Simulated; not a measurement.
Reactions of C₄H₁₆BNSi₂ (`BN([SiH2]C)[Si](C)(C)C`).

Computed with an electronic-structure code on PBE0-D4/def2-TZVP structures; ΔE is electronic, products minus reactants. CCSD(T)/CBS is the MP2 limit (def2-TZVPP, def2-QZVPP) plus CCSD(T) − MP2 in def2-TZVPP, frozen cores. This one scheme is used for every species. For Ge outer-core shells are correlated without core-valence functions, which leaves a few kJ/mol of doubt a bond. Scalar relativity is left out up to krypton. Each species was taken in one conformer, which may not be the lowest.

```tsv
reaction	MP2/CBS(def2) (kJ/mol)
`BN([SiH2]C)[Si](C)(C)C` + `CN(C)N` → `CN(C)N[Si](C)(C)C` + `BN[SiH2]C`	1
`BN([SiH2]C)[Si](C)(C)C` + SiH₄ → `BN([SiH2][SiH3])[Si](C)(C)C` + CH₄	7
`BN([SiH2]C)[Si](C)(C)C` + `NN` → `C[Si](C)(C)NN` + `BN[SiH2]C`	10
`BN([SiH2]C)[Si](C)(C)C` + `BN[SiH2][SiH3]` → `BN([SiH2][SiH3])[Si](C)(C)C` + `BN[SiH2]C`	-1
`BN([SiH2]C)[Si](C)(C)C` + `C[NH][GeH3]` → `C[N]([GeH3])[Si](C)(C)C` + `BN[SiH2]C`	-8
```

Problem. Give the CCSD(T)/CBS values in the same order. (Estimate.)

Solution. The calculation gave: 1, 2, 9, -1, -7 kJ/mol.

Largest T1 diagnostic: 0.013, for `BN[SiH2][SiH3]`.

Wall-clock times of runs on species here: PBE0-D4/def2-TZVP vibrational analysis (6 runs), 1.7 s to 3.8 min each. They ran on 2 to 4 threads of Arm Neoverse V2 (where recorded). Some shared hosts; development build.
